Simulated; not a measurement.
## Worked example: Si(CH3)2Cl2 + SnH2(SiH3)2 → Si(CH3)(SiH3)Cl2 + SnH2(CH3)(SiH3)

Species: Si(CH3)2Cl2 (dichlorodimethylsilane), singlet; SnH2(SiH3)2, singlet; Si(CH3)(SiH3)Cl2, singlet; SnH2(CH3)(SiH3), singlet. The partners trade CH3 for SiH3: Si–CH3 and Sn–SiH3 bonds give way to Si–SiH3 and Sn–CH3.

Shapes, held fixed at every level: PBE0-D4/def2-TZVP. Programs: an electronic-structure code. The zero-point and thermal change to 298 K, harmonic and unscaled (PBE0-D4/def2-TZVP), is -0.6 kJ/mol.

At CCSD(T)/def2-TZVPP; 1 Eh = 2625.50 kJ/mol:

```
         species   energy (Eh)
     Si(CH3)2Cl2  -1288.327827
     SnH2(SiH3)2   -796.551102
Si(CH3)(SiH3)Cl2  -1539.320908
 SnH2(CH3)(SiH3)   -545.535044
```

Problem. Work out ΔH(298 K) of the reaction at this level.

Solution. 
1. Products less reactants: (-1539.320908) + (-545.535044) − [(-1288.327827) + (-796.551102)] = 0.022977 Eh = +60.3 kJ/mol.
2. With the thermal change: +60.3 + (-0.6) = +59.7 kJ/mol.

Other levels give +57.6 (PBE-D4/def2-TZVPP) to +66.8 kJ/mol (wB97M-V/def2-TZVPP). No measured value is set beside it here. For atoms past krypton def2 sets carry core potentials with scalar relativity. Correlated rows may include outer-core shells of Sn, which these sets cover unevenly.

Timing: 28 timed runs behind this (inputs of 11 atoms) took 1.6 s to 3.9 min of wall time each (median 6.3 s), on 4 threads of Arm Neoverse V1 (where recorded). Some hosts were shared with other jobs. The program was a development build.
